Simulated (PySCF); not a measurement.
Level of theory: PBE-D3(BJ)/def2-TZVP // PBE0-D3(BJ)/def2-TZVP (PySCF 2.14.0). Gas-phase values, no solvent. One relaxed conformer stands for a flexible species; it need not be the lowest. Excitations are Tamm–Dancoff values on a coarser integration grid. The basis has no diffuse functions, so Rydberg states are missing or too high.

Reference species (SMILES): `BB1B=C1` (neutral, multiplicity 1).

```yaml
HOMO: -6.90 eV
LUMO: -4.24 eV
T1 excitation (TDA): 2.04 eV
```

Changed species: `B=BB=C`.

### Question
Predict the effect on the HOMO, LUMO and T1 excitation (TDA).

### Answer
the HOMO goes up by 1.72 eV, to -5.18 eV; the LUMO drops by 0.60 eV, to -4.84 eV; the T1 excitation (TDA) falls by 1.06 eV, to 0.98 eV.
